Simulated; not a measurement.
(Cl2Ga-mu-NMe2)2 (C4H12Cl4Ga2N2). Charge 0, multiplicity 1. Geometry r2SCAN-D4/def2-SVP; atoms count from 1.

```
atom   x (Å)   y (Å)   z (Å)
 Ga1   0.071  -0.392   1.364
 Cl2  -1.435  -1.678   2.229
 Cl3   1.689   0.283   2.629
  N4   0.758  -1.134  -0.365
  C5   2.234  -1.166  -0.455
  C6   0.195  -2.456  -0.713
 Ga7  -0.078   0.388  -1.365
 Cl8   1.423   1.674  -2.240
 Cl9  -1.700  -0.293  -2.621
 N10  -0.759   1.133   0.365
 C11  -2.234   1.174   0.458
 C12  -0.188   2.453   0.711
 H13   2.548  -1.425  -1.480
 H14   2.657  -0.186  -0.199
 H15   2.642  -1.916   0.242
 H16   0.477  -2.733  -1.742
 H17   0.573  -3.226  -0.020
 H18  -0.901  -2.438  -0.646
 H19  -2.545   1.433   1.483
 H20  -2.640   1.927  -0.239
 H21  -2.664   0.196   0.201
 H22   0.908   2.428   0.644
 H23  -0.563   3.224   0.018
 H24  -0.469   2.732   1.741
```

Single mean-field runs in def2-TZVP are fitted with def2-universal-jkfit.

Question: Estimate the Mulliken populations from the PBE0/def2-TZVP orbitals of the program.

Answer: 
```
atom  charge (e)
 Ga1        0.45
 Cl2       -0.30
 Cl3       -0.30
  N4       -0.10
  C5       -0.34
  C6       -0.34
 Ga7        0.45
 Cl8       -0.30
 Cl9       -0.30
 N10       -0.10
 C11       -0.34
 C12       -0.34
 H13        0.15
 H14        0.17
 H15        0.15
 H16        0.15
 H17        0.15
 H18        0.17
 H19        0.15
 H20        0.15
 H21        0.17
 H22        0.17
 H23        0.15
 H24        0.15
```
Mulliken values depend strongly on the basis.

Question: And the Mayer bond orders between heavy atoms (over 0.3)?

Answer: Ga1–Cl2 1.06 (2.16 Å); Ga1–Cl3 1.06 (2.16 Å); Ga1–N4 0.70 (2.00 Å); Ga1–N10 0.70 (2.00 Å); N4–C5 0.96 (1.48 Å); N4–C6 0.96 (1.48 Å); N4–Ga7 0.70 (2.00 Å); Ga7–Cl8 1.06 (2.16 Å); Ga7–Cl9 1.06 (2.16 Å); Ga7–N10 0.70 (2.00 Å); N10–C11 0.96 (1.48 Å); N10–C12 0.96 (1.48 Å).
